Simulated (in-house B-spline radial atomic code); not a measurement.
Configurations of neutral radium, with energies counted from [Rn] 7s2. Method: Dirac-Hartree-Fock, average of configuration, Fermi nucleus of rms radius 5.7211 fm. Calculated with a radial B-spline atomic code at the basis-set limit. Energies include first-order Breit, QED and recoil terms.

Occupations are held fixed; configurations that lie above the ionisation limit could autoionise.

```
                              configuration  E - E(ref) (eV)  highest orbital  its <r> (bohr)
                               [Rn] 7s1 8p1           3.1164            8p3/2           16.34
                               [Rn] 5f1 7s1           3.4945            5f5/2            17.7
                              [Rn] 7s1 10p1           3.8768           10p3/2           42.84
             [Xe] 4f14 5d10 6s2 6p5 6g1 7s2           20.419            6g7/2           43.98
              [Xe] 4f14 5d9 6s2 6p6 7s2 7p1           73.466            7p3/2           6.212
[Kr] 4d10 4f14 5s2 5p5 5d10 6s2 6p6 7s2 8d1           180.22            8d5/2           25.13
```

(1) Order these further configurations by energy, lowest first.
A. [Xe] 4f14 5d10 6s2 6p5 7s2 7g1
B. [Xe] 4f14 5d9 6s2 6p6 7s2 9s1
C. [Kr] 4d10 4f14 5s2 5p5 5d10 6s2 6p6 7s2 10s1
D. [Xe] 4f14 5d9 6s2 6p6 7s2 10p1
E. [Xe] 4f14 5d10 6s1 6p6 7s2 9p1

(2) How far above the reference does [Kr] 4d10 4f14 5s2 5p5 5d10 6s2 6p6 6g1 7s2 lie?

(3) How far above the reference does [Xe] 4f14 5d10 5g1 6s2 6p5 7s2 lie?

Answers

(1) A (20.519 eV), E (41.572 eV), B (75.918 eV), D (76.412 eV), C (180.35 eV).

(2) 180.58 eV; its least bound orbital is 6g7/2 with <r> = 43.98 bohr.

(3) 20.252 eV; its least bound orbital is 5g9/2 with <r> = 27.49 bohr.

Cost: 14 timed runs behind this needed 2.8 to 16 s of wall time each (median 9.3 s), on one thread (processor not recorded).
